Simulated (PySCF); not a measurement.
C$_{4}$H$_{10}$N (SMILES [CH2]CNCC), doublet, at a GFN2-xTB geometry.

Input for PySCF:
```python
from pyscf import gto, scf

mol = gto.M(
    atom='''
C    -2.15482137    0.29339323    0.48279055
C    -1.29160991   -0.81450785    0.03983810
N    -0.03253089   -0.31963028   -0.54737206
C     0.96157458    0.16326117    0.39034031
C     2.24256235    0.51336571   -0.35709160
H    -1.90397431    0.84623795    1.36912853
H    -2.84054488    0.74917402   -0.20670413
H    -1.78078954   -1.41064441   -0.73531480
H    -1.01255376   -1.47168993    0.86845561
H    -0.23896585    0.39857822   -1.23667236
H     1.15768304   -0.64664969    1.09984773
H     0.62685749    1.04197185    0.96515413
H     3.02106345    0.79843507    0.34564283
H     2.07134704    1.34256564   -1.04046703
H     2.58135954   -0.34364031   -0.93273010
''',
    basis='def2-sv(p)',
    spin=1,
    verbose=4,
)

mf = scf.UHF(mol)
mf = mf.density_fit(auxbasis='def2-universal-jkfit')
mf.kernel()
```

Question: What does this run give for the nuclear repulsion energy, Mulliken (on the basis functions themselves) charges in atom order?

Answer: 
| Quantity | Result |
|---|---|
| nuclear repulsion energy | 182.6435 Eh |
| Mulliken (on the basis functions themselves) charges in atom order | C1 -0.33, C2 -0.01, N3 -0.62, C4 -0.06, C5 -0.32, H6 0.15, H7 0.14, H8 0.13, H9 0.12, H10 0.23, H11 0.11, H12 0.09, H13 0.12, H14 0.11, H15 0.13 |

The nuclear repulsion energy follows from the geometry alone. The charges belong to the state on which the SCF converged, which isn't shown to be the lowest.
